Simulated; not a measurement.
The berkelium ion Bk31+, configuration [Kr] 4d10 4f14 5s2 5p4 (the NIST ground configuration). All-electron calculation, Dirac Kohn-Sham, relativistic LDA (MacDonald-Vosko exchange, VWN5 correlation), spin-unpolarised, spherical densities, finite nucleus; open shells fill j = l - 1/2 first; Fermi nuclear charge, rms radius 5.82 fm (estimated from 0.836 A^(1/3) + 0.57 fm). Program: a radial shooting solver on a logarithmic mesh with Libxc functionals.

X-ray form factor f0, the Fourier transform of the density (f0(0) = 66):

sin(theta)/lambda (1/angstrom)  f0 (electrons)
0.05                                    65.882
0.1                                     65.531
0.15                                    64.954
0.2                                     64.162
0.25                                    63.170
0.3                                     61.996
0.4                                     59.188
0.5                                     55.922
0.6                                     52.386
0.8                                     45.161
1                                       38.490
1.25                                    31.542
1.5                                     26.160
2                                       19.081

Cost: the calculation behind this took 0.13 s (wall time) on one thread (processor not recorded).
